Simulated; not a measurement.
Reactions of C2H3F3O, SMILES `FCOC(F)F`.

Isolated molecules relaxed with PBE0-D4/def2-TZVP; ΔE leaves out vibrations. CCSD(T)/CBS adds triple-zeta CCSD(T) − MP2 to the extrapolated MP2 energy (def2 sets, frozen cores). This one scheme is used for every species, atoms too. Functionals use def2-TZVPP. Open shells (•) are unrestricted, without spin–orbit coupling. Spin–orbit coupling would lower the free atoms: a little for C, F, O. One conformer a species, not always the lowest.

| reaction | CCSD(T)/CBS(def2) (kJ/mol) |
| --- | --- |
| `FCOC(F)F` + H₂ → `COC(F)F` + H–F | ? |
| `FCOC(F)F` + `CCN` → `CCNCF` + `OC(F)F` | ? |
| `FCOC(F)F` → 2 C• + 3 F• + 3 H• + O• | ? |
| `FCOC(F)F` → `[CH2]F`• + `[O]C(F)F`• | 440 |
| `FCOC(F)F` + H₂ → `FCOCF` + H–F | -59 |
| `FCOC(F)F` + CH₃OH → `COC(F)F` + `OCF` | -15 |
| `FCOC(F)F` → `OCC(F)(F)F` | -34 |
| `FCOC(F)F` → `[CH]F` + `OC(F)F` | 343 |
| `FCOC(F)F` + CH₄ → `CCOC(F)F` + H–F | -26 |
| `FCOC(F)F` + `[SiH3]CS` → `FCSC[SiH3]` + `OC(F)F` | -24 |

**Question.** Fill in the missing values. (Estimate.)

**Answer.** The calculation gave: `FCOC(F)F` + H₂ → `COC(F)F` + H–F: -80.5 kJ/mol; `FCOC(F)F` + `CCN` → `CCNCF` + `OC(F)F`: -36.0 kJ/mol; `FCOC(F)F` → 2 C• + 3 F• + 3 H• + O•: +3544.6 kJ/mol.

Largest T1 diagnostic: 0.018, for `[CH]F`.

Wall-clock times of runs on species here: PBE0-D4/def2-TZVP vibrational analysis (17 runs), 0.15 s to 3.2 min each. They ran on 2 to 4 threads of various AMD EPYC and Arm Neoverse processors (where recorded), plus one NVIDIA H100 GPU for one of the runs. Some shared hosts and GPUs; development build.
